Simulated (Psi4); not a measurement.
H$_{4}$Si$_{2}$, singlet, at a GFN2-xTB geometry. Base run: Psi4 with PBE/6-311++G**.

Here is a job for Psi4.
```
memory 2 GB

molecule mol {
0 1
  Si   -0.288906    0.946481    0.771451
  H     0.382608    2.122327    0.129654
  Si    0.207329   -0.807678   -0.597427
  H     0.996315   -0.861303   -1.840963
  H    -1.091687   -1.388386   -0.989240
  H     0.854851   -1.815878    0.264216
}

set basis 6-311++g**
set reference rks

energy('pbe')
print_variables()
```

Each row names what was changed in the base input (with any setting that the change needs).

```tsv
change	ΔE vs base (mEh)	basis functions	orbitals kept	dipole (D)	SCF cycles
base	0.000	88	88	0.64	8
s_orthogonalization = partialcholesky	0.000	88	88	0.64	8
s_tolerance = 1e-6 (with s_orthogonalization canonical)	0.000	88	88	0.64	8
s_orthogonalization = symmetric	0.000	88	88	0.64	8
s_tolerance = 1e-2 (with s_orthogonalization canonical)	1.343	88	82	0.66	8
s_tolerance = 1e-4 (with s_orthogonalization canonical)	0.000	88	88	0.64	8
puream = off	-0.937	90	90	0.64	8
s_tolerance = 1e-5 (with s_orthogonalization canonical)	0.000	88	88	0.64	8
s_tolerance = 1e-3 (with s_orthogonalization canonical)	0.090	88	87	0.64	8
```
